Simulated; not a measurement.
`BCC(F)Br` and `FCBr` differ in one atom or group.

PBE0-D4/def2-TZVP geometries, multiplicity 1. Each molecule was computed in one conformer, which needn't be the lowest.

Scalar relativity is left out up to krypton.

```csv
property,`BCC(F)Br`
HOMO energy (ωB97M-V/def2-TZVPP) / eV,-10.40
size of the dipole moment (ωB97M-V/def2-TZVPP) / D,2.03
HOMO–LUMO gap (ωB97M-V/def2-TZVPP) / eV,10.54
HOMO–LUMO gap (B3LYP/def2-TZVPP) / eV,5.82
size of the dipole moment (B3LYP/def2-TZVPP) / D,2.06
HOMO energy (PBE/def2-TZVPP) / eV,-6.81
```

(1) What does the change do to each property? (Best estimate.)

Answers

(1) The program gave:
```
                                          property  `FCBr`  shift
             HOMO energy (ωB97M-V/def2-TZVPP) / eV  -10.56  -0.16
size of the dipole moment (ωB97M-V/def2-TZVPP) / D    1.76  -0.27
           HOMO–LUMO gap (ωB97M-V/def2-TZVPP) / eV   12.45   1.91
             HOMO–LUMO gap (B3LYP/def2-TZVPP) / eV    7.56   1.74
  size of the dipole moment (B3LYP/def2-TZVPP) / D    1.75  -0.31
                 HOMO energy (PBE/def2-TZVPP) / eV   -6.94  -0.13
```

With PBE0 the HOMO falls by 0.15 eV and the LUMO rises by 1.65 eV, so the gap widens by about 1.80 eV. PBE moves the HOMO by -0.13 eV and ωB97M-V by -0.16 eV. Dipoles are sizes alone; their direction can turn.

B3LYP here is the variant with VWN-RPA as its local correlation; programs differ in this.

Spin–orbit coupling is left out; it splits and shifts lone-pair levels of the heavy atoms by tenths of an eV.

Positive LUMOs are unbound, so they and the gaps depend on the basis.

Wall-clock times of runs on species here (5 to 10 atoms): PBE0-D4/def2-TZVPP single point (2 runs), 0.85 to 2.7 s each on 2 to 4 threads; B97M-V/def2-TZVPP single point, 2.6 s on 2 threads; PBE0-D4/def2-TZVP vibrational analysis, 14 s on 2 threads; PBE0-D4/def2-TZVP relaxation (2 runs), 6.5 to 47 s each on 2 to 4 threads. The processor was Arm Neoverse V2 (where recorded). Some hosts were shared, so the times are rough. The program was a development build.
